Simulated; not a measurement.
Results of a calculation; reference values are marked as such.
Charge is removed step by step from the 5s down level of the astatine ion At3+, starting from [Kr] 4d10 4f14 5s(up 1, down 1) 5p6 5d10 6s2 6p2. Level of theory: scalar-relativistic Kohn-Sham, PBEsol, spin-polarised, spherical densities, finite nucleus; open shells are filled with parallel spins first (spin-orbit coupling, left out, can overturn this in heavy ions); Fermi nuclear charge, rms radius 5.5391 fm (a radial shooting solver on a logarithmic mesh with Libxc functionals).

removed (e)  E - E(0) (eV)  eigenvalue (eV)  E minus straight line (eV)
0                    0.000          -216.51                       0.000
0.25                54.721          -221.62                      -1.943
0.5                 110.73          -226.80                      -2.600
0.75                168.03          -232.03                      -1.957
1                   226.65          -237.32                       0.000

Removing the whole electron costs 226.65 eV by Delta-SCF, against 216.51 eV from minus the eigenvalue at the starting occupation. Slater's transition state (half an electron removed) gives 226.80 eV. Integrating minus the eigenvalue over the occupation (Janak's theorem) gives 226.84 eV. In this scalar-relativistic scheme the density is built from large components alone, so the theorem holds only approximately. The mean slope of the eigenvalue, de/dn, is 20.8 eV per electron.

Cost: 5 timed runs behind this took 0.38 to 0.39 s of wall time each (median 0.38 s), on one thread (processor not recorded).
